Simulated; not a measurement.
`BC([SiH3])Cl` + H₂ → `BC[SiH3]` + HCl  (hydrogenolysis of a C–Cl bond)

Calculated with an electronic-structure code (gas phase, PBE0-D4/def2-TZVP geometries, no zero-point term in ΔE). CCSD(T)/CBS adds triple-zeta CCSD(T) − MP2 to the extrapolated MP2 energy (def2 sets, frozen cores). This one scheme is used for every species. Functionals use def2-TZVPP. B3LYP here is the variant with VWN-RPA as its local correlation; programs differ in this.

```csv
level,ΔE (kJ/mol),difference from CCSD(T)/CBS
LDA (SPW92),-91.0,5.1
r2SCAN-D4,-94.1,2.0
PBE0-D4,-96.5,-0.4
B2PLYP,-100.2,-4.1
B3LYP,-102.8,-6.7
BHLYP,-108.7,-12.6
CAM-B3LYP,-104.6,-8.5
LC-ωPBE,-105.5,-9.4
RPA@PBE/def2-TZVPP,-97.0,-0.9
MP2/def2-SVP,-105.2,-9.1
CCSD/def2-SVP,-110.7,-14.6
MP2/def2-TZVPP,-96.3,-0.2
SCS-MP2/def2-TZVPP,-98.4,-2.3
MP2/def2-QZVPP,-94.0,2.1
SCS-MP2/def2-QZVPP,-96.4,-0.3
HF/CBS(def2),-117.4,-21.3
CCSD(T)/CBS,-96.1,0
```

Largest T1 diagnostic among the species: 0.011.

The D4 term adds +9.5 kJ/mol with B3LYP and +4.9 kJ/mol with PBE0; it sums over pairs of atoms, weighted by their polarisabilities, and B3LYP, whose exchange is more repulsive, gets the larger term. In def2-TZVPP, CCSD(T) changes the Hartree–Fock value by +17.0 kJ/mol (the triples alone add +5.6 kJ/mol) and MP2 changes it by +20.9 kJ/mol.

CCSD(T)/CBS has its own doubt, a few kJ/mol and more with outer-core shells, so smaller differences from it don't rank the levels.

Wall times of runs on species here (2 to 10 atoms): CCSD(T)/def2-QZVPP single point (2 runs), 0.15 to 0.95 s each; PBE0-D4/def2-TZVP vibrational analysis (4 runs), 0.15 s to 4.4 min each. They ran on 2 threads of Arm Neoverse V1 or Intel Xeon Platinum 8259CL (where recorded). Some hosts were shared, so the times are rough. The program was a development build.
